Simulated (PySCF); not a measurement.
Two species compared at the same levels of theory.

First species: C7H13PS.
Cartesian coordinates in Å at the GFN2-xTB level; atoms count from 1:
```
atom  x, y, z in Å
C1    -2.808   -0.468    1.993
C2    -2.117    0.431    1.609
C3    -1.259    1.485    1.131
P4     0.044    0.925   -0.100
C5    -1.082    0.044   -1.290
C6    -0.315   -0.603   -2.436
C7     0.649   -0.537    0.896
S8     2.049   -1.408    0.128
C9     3.276   -0.079    0.201
H10   -3.430   -1.239    2.341
H11   -0.734    1.951    1.972
H12   -1.853    2.257    0.631
H13   -1.675   -0.698   -0.747
H14   -1.764    0.804   -1.685
H15    0.262    0.144   -2.978
H16   -1.004   -1.077   -3.132
H17    0.372   -1.359   -2.063
H18   -0.145   -1.275    1.021
H19    0.977   -0.188    1.878
H20    4.178   -0.452   -0.271
H21    2.896    0.785   -0.339
H22    3.473    0.175    1.240
```

Second species: C₉H₁₁FS.
SMILES: `[C@@H]1([C@H]2[C@](C#C)([C@]1(SC)C2)F)C`

Levels: PBE0/pcSseg-1 for dipole moment, HOMO energy, LUMO energy and HOMO–LUMO gap; GFN2-xTB for rotational constant A and rotational constant C. Geometries: GFN2-xTB. Each structure is a single optimised conformer of the isolated species, non-relativistic unless stated. Electronic properties by PySCF.

Dipoles, sizes and rotational constants follow the conformer. The torsions of the flexible species, by atom-mapped SMILES:
- `[CH:1]#[C:2][CH2:3][P:4]([CH2:5][CH3:6])[CH2:7][S:8][CH3:9]`: C2–C3–P4–C5 52°, C3–P4–C5–C6 -178°, C3–P4–C7–S8 -177°, P4–C7–S8–C9 64°
- `[CH:1]#[C:2][C@@:3]1([F:4])[C@H:5]2[CH2:6][C@:7]1([S:8][CH3:9])[C@H:10]2[CH3:11]`: C6–C7–S8–C9 162°

Values for the first species:

| Item | Value |
| --- | --- |
| Dipole moment | 1.08 D |
| HOMO energy | -6.23 eV |
| LUMO energy | 0.44 eV |
| HOMO–LUMO gap | 6.67 eV |
| Rotational constant A | 1.547 GHz |
| Rotational constant C | 0.651 GHz |

**Question.** Estimate the same properties for the second species, and the change in each.

**Answer.** 
| property | first | second | second less first |
| --- | --- | --- | --- |
| dipole moment | 1.08 D | 0.97 D | -0.11 D |
| HOMO energy | -6.23 eV | -6.40 eV | -0.17 eV |
| LUMO energy | 0.44 eV | 0.46 eV | +0.02 eV |
| HOMO–LUMO gap | 6.67 eV | 6.86 eV | +0.19 eV |
| rotational constant A | 1.547 GHz | 1.140 GHz | -0.407 GHz |
| rotational constant C | 0.651 GHz | 0.802 GHz | +0.151 GHz |

On the first: A dipole of 1.08 D is allowed in C1, and pure rotational transitions are dipole-allowed. In atomic units the dipole is 0.43 e·bohr (1 au = 2.5417 D).

On the second: In atomic units the dipole is 0.38 e·bohr (1 au = 2.5417 D).

Of two timed runs behind this (PBE0/pcSseg-1 NMR shielding; inputs of 22 atoms), the shorter needed 60 s of wall time and the longer 2.1 min, on one thread (processor not recorded).
